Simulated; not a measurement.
`COC(N)[SiH3]` + H–F → `NC(F)[SiH3]` + CH₃OH  (substitution at a C–O bond)

Program: an electronic-structure code. Geometries: PBE0-D4/def2-TZVP. ΔE: electronic, gas phase. CCSD(T)/CBS adds triple-zeta CCSD(T) − MP2 to the extrapolated MP2 energy (def2 sets, frozen cores). This one scheme is used for every species. DFT in def2-TZVPP. One conformer a species, not always the lowest.

Task: Is it downhill or uphill in electronic energy at CCSD(T)/CBS, and by how much? (An estimate is asked.)

Result: The calculation gave: Nearly level: ΔE = +0.2 kcal/mol.

Task: What do these levels give: PBE-D4, PBE0-D4, B2PLYP, PBE, r2SCAN, PBE0, MP2/def2-TZVPP, SCS-MP2/def2-TZVPP, HF/def2-QZVPP, SCS-MP2/def2-QZVPP, HF/CBS(def2), CCSD/CBS(def2)? (An estimate is asked.)

Result: Computed: PBE-D4 -1.9, PBE0-D4 -1.3, B2PLYP -2.6, PBE -3.4, r2SCAN -3.0, PBE0 -2.7, MP2/def2-TZVPP 1.5, SCS-MP2/def2-TZVPP -0.2, HF/def2-QZVPP -5.1, SCS-MP2/def2-QZVPP -0.1, HF/CBS(def2) -5.0, CCSD/CBS(def2) -0.5 kcal/mol.

Largest T1 diagnostic among the species: 0.012.

In def2-TZVPP, CCSD(T) changes the Hartree–Fock value by +5.2 kcal/mol (the triples alone add +0.7 kcal/mol) and MP2 changes it by +6.6 kcal/mol. The D4 term adds +2.4 kcal/mol with B3LYP and +1.4 kcal/mol with PBE0; it sums over pairs of atoms, weighted by their polarisabilities, and B3LYP, whose exchange is more repulsive, gets the larger term. From PBE to PBE0 (25 % exact exchange), in def2-TZVPP and without D4, ΔE moves by +0.8 kcal/mol.

B3LYP here is the variant with VWN-RPA as its local correlation; programs differ in this.

Wall times of runs on species here (2 to 14 atoms): PBE-D4/def2-TZVPP single point (4 runs), 0.2 to 3.3 s each; PBE0-D4/def2-TZVP relaxation (4 runs), 0.76 to 42 s each; MP2/def2-QZVPP single point (2 runs), 29 to 37 s each; CCSD(T)/def2-TZVPP single point (4 runs), 0.25 s to 5.7 min each. They ran on 2 to 4 threads of Arm Neoverse V1 (where recorded). Some hosts were shared with other jobs. The program was a development build.
